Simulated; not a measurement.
Single points on NbS(OEt)3 (C₆H₁₅NbO₃S).

```yaml
crystal:
  periodic: [false, false, false]
  atoms:
    - {symbol: Nb, position_ang: [0.011645, 0.008770, -0.270607]}
    - {symbol: S, position_ang: [-0.010886, 0.070350, 1.913952]}
    - {symbol: O, position_ang: [1.613971, 0.793899, -0.889491]}
    - {symbol: C, position_ang: [2.820038, 1.470712, -0.581607]}
    - {symbol: C, position_ang: [3.638443, 0.733200, 0.468347]}
    - {symbol: H, position_ang: [3.395174, 1.576363, -1.529282]}
    - {symbol: H, position_ang: [2.574777, 2.500028, -0.232212]}
    - {symbol: H, position_ang: [4.569637, 1.291778, 0.694102]}
    - {symbol: H, position_ang: [3.058451, 0.621967, 1.407299]}
    - {symbol: H, position_ang: [3.919200, -0.278331, 0.109668]}
    - {symbol: O, position_ang: [-1.472860, 0.969395, -0.932338]}
    - {symbol: C, position_ang: [-2.674392, 1.676613, -0.682279]}
    - {symbol: C, position_ang: [-2.502633, 2.739520, 0.393185]}
    - {symbol: H, position_ang: [-2.998776, 2.135388, -1.643951]}
    - {symbol: H, position_ang: [-3.463470, 0.946874, -0.387133]}
    - {symbol: H, position_ang: [-3.463933, 3.262029, 0.575193]}
    - {symbol: H, position_ang: [-2.164781, 2.281203, 1.345246]}
    - {symbol: H, position_ang: [-1.750298, 3.494529, 0.084991]}
    - {symbol: O, position_ang: [-0.081754, -1.791661, -0.832981]}
    - {symbol: C, position_ang: [-0.104096, -3.164342, -0.482873]}
    - {symbol: C, position_ang: [-1.178934, -3.474537, 0.548906]}
    - {symbol: H, position_ang: [-0.273501, -3.745090, -1.417838]}
    - {symbol: H, position_ang: [0.901011, -3.452332, -0.097304]}
    - {symbol: H, position_ang: [-1.163313, -4.552472, 0.809570]}
    - {symbol: H, position_ang: [-1.012477, -2.886171, 1.474416]}
    - {symbol: H, position_ang: [-2.186255, -3.227661, 0.155029]}
basis:
  gaussian: {orbitals: def2-TZVP, fitting: {mean_field: def2-universal-jkfit}, initial_orbitals: start.molden}
hamiltonian: {xc: r2scan, dispersion: d4}
scf: {omitted_lower_state_checks: [starts]}
output: {orbitals: {seedname: orbitals}}
```

The file start.molden holds the orbitals of an earlier run on this structure, at another level or in another basis.

```sh
$ dft run in.yaml --threads 2 --pin off --events-out ev --progress --plain --max-ram 32768MiB --backend cuda --devices 0, --max-vram 18GiB
```

It prints (some lines left out):

```
Functional definition: r2SCAN
1334 factors; integrals over basis functions are off by at most 9.3e-1 eV
mean field evaluation 1: about -24998.5297 eV, gradient 9.0e0 eV
mean field evaluation 2: about -24998.6368 eV, gradient 1.1e-1 eV
mean field evaluation 4: about -24998.6400 eV, gradient 1.6e-4 eV
mean field -24998.64003233 eV, -918.6830765012 hartree, gradient 2.3e-5 eV, S^2 0.000000; 0 other end points of the search recorded, 0 dependent functions left out
reference -24998.64005771 eV, -918.6830774341 hartree; 52, 52 occupied and 394, 394 virtual orbitals, 1334 factors
Total energy: -24998.83726143 eV, -918.6903245372 hartree
Checks for a lower state left out: starts
```

Hardware: 2 threads of AMD EPYC 7R13 on a shared host and a share (18 GiB) of an NVIDIA H100 80GB HBM3. Wall time 12 s, peak host memory 0.89 GiB.

The first input with `gaussian: {orbitals: def2-SVP, initial_orbitals: start.molden}`, `hamiltonian: {xc: pbe, dispersion: d4}` (abridged; 10 s):

```
Functional definition: PBE
mean field -24967.87192609 eV, -917.5523694524 hartree, gradient 1.7e-5 eV, S^2 0.000000
Total energy: -24968.55620615 eV, -917.5775162809 hartree
Checks for a lower state left out: starts
```

As the first input, with `gaussian: {orbitals: def2-TZVP, initial_orbitals: start.molden}`, `correlation: {method: mp2}` and without the key `hamiltonian` (abridged; 7 s):

```
Functional definition: HF
mean field -24893.19562841 eV, -914.8080661300 hartree, gradient 1.5e-6 eV, S^2 0.000000
14 core orbitals not correlated: weight in the atoms' cores, before any rotation towards them, 1.000 or more for the frozen orbitals, at most 0.000 for the correlated occupied ones
second order -63.09337550 eV of doubles, -0.00000000 eV of singles
Total energy: -24956.28900391 eV, -917.1267049135 hartree
Checks for a lower state left out: starts
```

First input, but with `gaussian: {orbitals: def2-TZVP, initial_orbitals: start.molden}`, `hamiltonian: {xc: pbe}`, `correlation: {method: rpa}` and without the key `output` (abridged; 13 s):

```
Functional definition: PBE
mean field -24986.02640397 eV, -918.2195342088 hartree, gradient 2.1e-6 eV, S^2 0.000000
14 core orbitals not correlated: weight in the atoms' cores, before any rotation towards them, 1.000 or more for the frozen orbitals, at most 0.000 for the correlated occupied ones
Total energy: -24987.78198413 eV, -918.2840505898 hartree
Checks for a lower state left out: starts
```

The first input with `hamiltonian: {xc: hf}` (abridged; 7 s):

```
Functional definition: HF
mean field -24893.19201754 eV, -914.8079334331 hartree, gradient 8.3e-5 eV, S^2 0.000000
Total energy: -24893.19201754 eV, -914.8079334331 hartree
Checks for a lower state left out: starts
```

Geometry: PBE-D4/def2-SVP.

In the def2 sets Nb takes a core potential; there is no spin–orbit coupling. Correlated methods freeze 14 core orbitals; core or outer-core shells of Nb are correlated, in sets that lack core-valence functions. Single mean-field runs in def2-TZVP are fitted with def2-universal-jkfit.
